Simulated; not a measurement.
Species: CH5NO2Si, SMILES `NC(=O)[SiH2]O` (charge 0, multiplicity 1).

Give a relaxed geometry from CAM-B3LYP-D3(BJ)/def2-TZVPD.

One answer among several that fit: the end point of this relaxation (other conformers can exist; outside a Z-matrix the atoms follow the SMILES, hydrogens last).
Cartesian coordinates (Å) in one orientation:
```xyz
10

N      1.683     0.082    -0.189
C      0.639    -0.731    -0.457
O      0.755    -1.808    -1.016
Si    -1.102    -0.170     0.064
O     -0.885     1.301     0.781
H      2.613    -0.200    -0.458
H      1.541     0.963     0.276
H     -1.666    -1.162     1.000
H     -1.955    -0.076    -1.137
H     -1.623     1.800     1.135
```
